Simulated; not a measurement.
Harmonic frequencies (cm⁻¹) at PBE0-D4/def2-TZVP from the program: 63, 76, 142, 173, 263, 381, 442, 486, 596, 644, 693, 772, 854, 883, 908, 943, 952, 1029, 1037, 1210, 1258, 1277, 1295, 1413, 1449, 1452, 1467, 2204, 2211, 2541, 2648, 3033, 3054, 3088, 3139, 3143.

Each molecule was computed in one conformer, which needn't be the lowest.

Which molecule is it?
A. `BOC[SiH2]C`
B. `B[SiH](C)CO`
C. `BC(C)O[SiH3]`
D. `CBC[SiH2]O`

A.

Wall times of runs on species here: PBE0-D4/def2-TZVP vibrational analysis (4 runs), 2.5 to 4 min each. They ran on 4 threads of AMD EPYC 9B14 or virtual AMD Turin (where recorded). Some shared hosts; development build.
